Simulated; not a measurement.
Reactions of C₂H₇BFGa (`B[CH2][Ga]([CH3])[F]`).

Program: an electronic-structure code. Geometries: PBE0-D4/def2-TZVP. ΔE: electronic, gas phase. CBS: MP2 limit from def2 TZ/QZ plus the TZ coupled-cluster correction, frozen cores. This one scheme is used for every species. DFT in def2-TZVPP. def2 core potentials past Kr. For Ga, I outer-core shells are correlated without core-valence functions, which leaves a few kJ/mol of doubt a bond. Scalar relativity is left out up to krypton. One conformer a species, not always the lowest.

| reaction | PBE-D4 (kcal/mol) | MP2/CBS(def2) (kcal/mol) | ωB97X-V (kcal/mol) |
| --- | --- | --- | --- |
| `B[CH2][Ga]([CH3])[F]` + `C1N[SiH2]1` → `B[CH2][GaH][CH3]` + `F[SiH]1CN1` | -5.2 | -7.1 | -6.5 |
| `B[CH2][Ga]([CH3])[F]` + H₂ → `[CH3][Ga]([CH3])[F]` + BH₃ | 8.2 | 6.7 | 4.2 |
| `B[CH2][Ga]([CH3])[F]` + `[SiH3]N[SiH2]Cl` → `BN([SiH3])[SiH2]Cl` + `[CH3][Ga]([CH3])[F]` | -19.4 | -20.5 | -20.5 |
| `B[CH2][Ga]([CH3])[F]` + H₂ → `B[CH2][GaH][CH3]` + H–F | 21.3 | 21.7 | 22.2 |
| `B[CH2][Ga]([CH3])[F]` + `O[SiH2]S[SiH3]` → `BO[SiH2]S[SiH3]` + `[CH3][Ga]([CH3])[F]` | -22.0 | -23.2 | -24.3 |
| `B[CH2][Ga]([CH3])[F]` + H₂ → `[CH3][GaH][F]` + `BC` | 3.4 | 5.3 | 0.4 |
| `B[CH2][Ga]([CH3])[F]` → `C[BH][Ga]([CH3])[F]` | 8.1 | 11.6 | 8.7 |
| `B[CH2][Ga]([CH3])[F]` + H–F → `[CH3][Ga]([F])[F]` + `BC` | -14.1 | -13.0 | -18.0 |
| `B[CH2][Ga]([CH3])[F]` + `OCO` → `BCOCO` + `[CH3][GaH][F]` | 27.3 | 31.3 | 24.9 |
| `B[CH2][Ga]([CH3])[F]` + HI → `[CH3][Ga]([F])[I]` + `BC` | -24.6 | -26.6 | -26.4 |

Question: Give the CCSD(T)/CBS values in the same order. (Best estimate.)

Answer: The calculation gave: -7.0, 5.5, -20.4, 20.7, -23.6, 3.4, 9.9, -13.7, 29.1, -25.4 kcal/mol.

Largest T1 diagnostic: 0.014, for `[CH3][Ga]([F])[F]`.

Wall-clock times of runs on species here (2 to 12 atoms): PBE-D4/def2-TZVPP single point (20 runs), 0.1 to 4.4 s each; wB97X-V/def2-TZVPP single point (20 runs), 0.15 to 15 s each; PBE0-D4/def2-TZVP relaxation (20 runs), 0.15 s to 2.4 min each; PBE0-D4/def2-TZVP vibrational analysis (13 runs), 0.15 s to 2.8 min each. They ran on 2 to 4 threads of various AMD EPYC and Arm Neoverse processors (where recorded). Some hosts were shared, and the program was a development build.
